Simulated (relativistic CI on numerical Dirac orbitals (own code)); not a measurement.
**Ac63+: computed level list**

Method of calculation: Dirac-Coulomb-Breit CI, separate exchange-only KLI orbitals for each configuration, a model potential for QED, unscaled Slater integrals (own radial code, finite nucleus).

CI space (outside the closed core [Ne]): 3s²3p⁶3d⁸, 3s²3p⁵3d⁹, 3s²3p⁴3d¹⁰, 3s3p⁶3d⁹, 3p⁶3d¹⁰, 3s3p⁵3d¹⁰, 3s²3p⁶3d⁷4s, 3s²3p⁶3d⁷4p, 3s²3p⁴3d⁹4s, 3s²3p⁶3d⁷4d, 3s²3p⁴3d⁹4p, 3s²3p⁵3d⁸4s, 3s²3p⁶3d⁷4f, 3s²3p⁴3d⁹4d, 3s²3p⁵3d⁸4p, 3s3p⁵3d⁹4s, 3s²3p⁶3d⁶4s², 3s3p⁵3d⁹4p, 3s²3p⁵3d⁸4d, 3s²3p⁶3d⁶4s4p, 3s3p⁶3d⁸4s, 3s3p⁵3d⁹4d, 3s²3p⁵3d⁸4f, 3s²3p⁶3d⁷5s, 3p⁶3d⁹4s, 3s²3p⁶3d⁶4s4d, 3s²3p⁶3d⁶4p², 3s²3p⁶3d⁷5p, 3s²3p⁵3d⁷4s², 3s3p⁶3d⁸4p, 3p⁶3d⁹4p, 3s²3p⁶3d⁶4p4d, 3s²3p⁶3d⁷5d, 3s²3p⁶3d⁷5f, 3s²3p⁵3d⁷4s4p, 3s²3p⁶3d⁷5g. Levels of other configurations are missing.

| No. | Configuration | Term | J | E (eV) | % | Lifetime (s) | jj configuration (%) |
| --- | --- | --- | --- | --- | --- | --- | --- |
| 41 | 3d⁷(2P)4p | ³D° | 2 | 2763.09 | 29 | 1.41e-11 | 3d5/2^3 4p1/2 (99) |
| 42 | 3d⁷(2D)4p | ³P° | 2 | 2772.16 | 28 | 6.97e-12 | 3d5/2^3 4p1/2 (99) |
| 43 | 3d⁷(2D)4p | ³F° | 3 | 2773.36 | 27 | 9.23e-12 | 3d5/2^3 4p1/2 (99) |
| 44 | 3d⁷(4F)4s | ⁵F | 4 | 2775.48 | 72 | 4.76e-11 | 3d3/2^3 3d5/2^4 4s (100) |
| 45 | 3d⁷(4F)4s | ³F | 3 | 2778.44 | 46 | 1.78e-11 | 3d3/2^3 3d5/2^4 4s (100) |
| 46 | 3d⁷(4F)4s | ⁵F | 5 | 2783.21 | 39 | 4.31e-11 | 3d3/2^3 3d5/2^4 4s (99) |
| 47 | 3d⁷(4F)4s | ³F | 4 | 2786.21 | 38 | 1.63e-11 | 3d3/2^3 3d5/2^4 4s (100) |
| 48 | 3d⁷(2D)4s | ³D | 1 | 2789.79 | 27 | 2.79e-11 | 3d3/2^3 3d5/2^4 4s (100) |
| 49 | 3d⁷(4P)4s | ⁵P | 2 | 2789.82 | 33 | 2.26e-11 | 3d3/2^3 3d5/2^4 4s (100) |
| 50 | 3d⁷(4P)4s | ⁵P | 3 | 2791.38 | 54 | 4.87e-11 | 3d3/2^3 3d5/2^4 4s (99) |
| 51 | 3d⁷(2H)4s | ³H | 6 | 2793.85 | 100 | 3.52e-11 | 3d3/2^3 3d5/2^4 4s (100) |
| 52 | 3d⁷(2P)4s | ³P | 1 | 2794.09 | 47 | 1.71e-11 | 3d3/2^3 3d5/2^4 4s (100) |
| 53 | 3d⁷(4P)4s | ³P | 2 | 2795.95 | 47 | 1.26e-11 | 3d3/2^3 3d5/2^4 4s (99) |
| 54 | 3d⁷(2P)4s | ³P | 0 | 2795.97 | 100 | 1.36e-11 | 3d3/2^3 3d5/2^4 4s (100) |
| 55 | 3d⁷(2H)4s | ¹H | 5 | 2796.45 | 59 | 1.75e-11 | 3d3/2^3 3d5/2^4 4s (100) |
| 56 | 3d⁷(2F)4s | ³F | 4 | 2804.90 | 62 | 2.55e-11 | 3d3/2^3 3d5/2^4 4s (99) |
| 57 | 3d⁷(2F)4s | ³F | 3 | 2805.75 | 44 | 2.13e-11 | 3d3/2^3 3d5/2^4 4s (99) |
| 58 | 3d⁷(2F)4s | ¹F | 3 | 2810.21 | 39 | 1.89e-11 | 3d3/2^3 3d5/2^4 4s (99) |
| 59 | 3d⁷(2F)4s | ³F | 2 | 2810.55 | 59 | 1.78e-11 | 3d3/2^3 3d5/2^4 4s (99) |
| 60 | 3d⁷(2D)4s | ³D | 1 | 2833.77 | 89 | 1.56e-11 | 3d3/2^3 3d5/2^4 4s (99) |
| 61 | 3d⁷(2D)4s | ³D | 2 | 2835.05 | 53 | 1.16e-11 | 3d3/2^3 3d5/2^4 4s (99) |
| 62 | 3s²3p⁴3d¹⁰ | ³P | 0 | 2890.96 | 65 | 2.14e-14 | 3p3/2^4 (100) |
| 63 | 3d⁷(4F)4p | ⁵F° | 3 | 2908.03 | 31 | 1.44e-13 | 3d3/2^3 3d5/2^4 4p1/2 (99) |
| 64 | 3d⁷(4F)4p | ⁵G° | 4 | 2908.45 | 36 | 4.94e-13 | 3d3/2^3 3d5/2^4 4p1/2 (100) |
| 65 | 3d⁷(2H)4p | ³I° | 5 | 2915.88 | 28 | 6.17e-13 | 3d3/2^3 3d5/2^4 4p1/2 (99) |
| 66 | 3d⁷(4F)4p | ⁵D° | 4 | 2917.28 | 24 | 5.88e-14 | 3d3/2^3 3d5/2^4 4p1/2 (99) |
| 67 | 3d⁷(2D)4p | ³F° | 2 | 2921.22 | 31 | 3.47e-13 | 3d3/2^3 3d5/2^4 4p1/2 (99) |
| 68 | 3d⁷(2D)4p | ³D° | 1 | 2921.27 | 38 | 2.69e-13 | 3d3/2^3 3d5/2^4 4p1/2 (100) |
| 69 | 3d⁷(4P)4p | ⁵P° | 2 | 2922.40 | 21 | 8.15e-13 | 3d3/2^3 3d5/2^4 4p1/2 (99) |
| 70 | 3d⁷(2P)4p | ³P° | 0 | 2923.48 | 43 | 1.43e-11 | 3d3/2^3 3d5/2^4 4p1/2 (100) |

Energies count from the lowest computed level; ° marks odd parity; lifetimes are radiative, by E1, M1, E2, M2 decay to levels of this space only. Percentages are summed over parent terms; the parents shown are those of the largest component, closed shells are left out there. Filled j subshells are mostly left out of the jj labels.

The mean weight of the leading LS term, summed over parents, in these 30 levels is 47 %, and that of the leading jj configuration (from the same eigenvectors) 99 %, so jj coupling describes them better and the LS labels are nominal.

At this charge energies of transitions that change n are usually good to better than 1 %, and those within a shell (Δn = 0) to a few per cent.

LS names give the leading component of a level, which can be under half, so a name can repeat, a term be missing and a line seem to break the LS rules.

Timing: the run behind this took 7 s on one thread (processor not recorded).
